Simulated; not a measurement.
All-electron atom: Ac70+ in [Ar] 3d1. Method: Dirac Kohn-Sham, exchange-only PBE, spin-unpolarised, spherical densities, finite nucleus; open shells fill j = l - 1/2 first; Fermi nuclear charge, rms radius 5.6697 fm; computed with a radial shooting solver on a logarithmic mesh with Libxc functionals.

Spin-orbit splittings of the eigenvalues, e(l+1/2) - e(l-1/2), with zeta = 2 splitting/(2l+1) and mean radii in bohr:

| shell | occ. | splitting (eV) | zeta (eV) | <r> j=l-1/2 | <r> j=l+1/2 |
|---|---|---|---|---|---|
| 2p | 6 | 3296 | 2197 | 0.04797 | 0.05755 |
| 3p | 6 | 863.3 | 575.6 | 0.1367 | 0.1514 |
| 3d | 1 | 189.7 | 75.86 | 0.1291 | 0.1336 |
| 4p | 0 | 332.3 | 221.5 | 0.2704 | 0.2904 |

Cost: the calculation behind this needed 0.06 s on one thread (processor not recorded).
